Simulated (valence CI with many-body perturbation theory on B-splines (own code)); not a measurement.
# Th69+: E2, M1 decay

Computed by configuration interaction combined with many-body perturbation theory (CI+MBPT): three valence electrons over a frozen Dirac-Fock core [Ar], radial functions for each j: 9 s, 9 p, 10 d, 8 f, 5 g, 3 h, 1 i, with the one-electron correlation potential Σ1, the two-electron term Σ2, the three-electron term Σ3, Breit, model QED; selected CI, second order for the rest (own B-spline code, finite nucleus).

No measured spectrum was set against this ion. As an estimate, large intervals hold to a few tenths of a per cent, small ones and those within an open d or f shell to about a per cent. The list stops below the first excitations out of the core. Only levels of the ground parity were solved; by the run's estimate the other parity begins above the list, which can be wrong where configurations are misplaced.

Lines 1 to 8 of 8 in falling wavelength, among levels below 302.41 eV, chosen from the decays that carry over 1 % of a level's rate. Wavelengths and rates use the calculated energies. Electric multipoles are in the length gauge, E1 and E2 with the static RPA response of the core. S is in atomic units (e²a₀⁴ for E2 and M2, e²a₀⁶ for E3), for M1 in squared Bohr magnetons. Weak lines are less certain than strong ones. Lines between different terms over intervals too small for the method are left out, as are lines whose strength nearly cancels. The highest levels of a list are the least certain.

Levels are named by their leading jj configuration (3d3/2^4 stands for four electrons in 3d with j = 3/2), which in mixed levels can hold well under half, so a name can repeat and another be missing. Letters in brackets count levels of one name in rising energy.

```
λ vac (Å)                      Upper                      Lower  Type   A (s⁻¹)  S (a.u.)
     1099      (3d3/2^2 3d5/2) J=9/2  (3d3/2^2 3d5/2) J=5/2 [a]    E2  2.76e-04  3.96e-06
    971.0      (3d3/2^2 3d5/2) J=7/2  (3d3/2^2 3d5/2) J=5/2 [a]    M1  1.05e+04  2.84e+00
    317.5  (3d3/2^2 3d5/2) J=5/2 [b]      (3d3/2^2 3d5/2) J=3/2    M1  5.89e+04  4.19e-01
    70.90  (3d3/2^2 3d5/2) J=5/2 [a]            (3d3/2^3) J=3/2    M1  5.98e+07  4.74e+00
    67.92      (3d3/2^2 3d5/2) J=3/2            (3d3/2^3) J=3/2    M1  4.67e+07  2.17e+00
    66.07      (3d3/2^2 3d5/2) J=7/2            (3d3/2^3) J=3/2    E2  1.71e+04  1.54e-04
    65.43      (3d3/2^2 3d5/2) J=1/2            (3d3/2^3) J=3/2    M1  1.71e+07  3.55e-01
    55.95  (3d3/2^2 3d5/2) J=5/2 [b]            (3d3/2^3) J=3/2    M1  3.53e+06  1.38e-01
```

Run time: the run behind this took 37 s of wall time on one thread of AMD EPYC 7B13 (Zen 3). The host was shared with other jobs, which can slow a run.
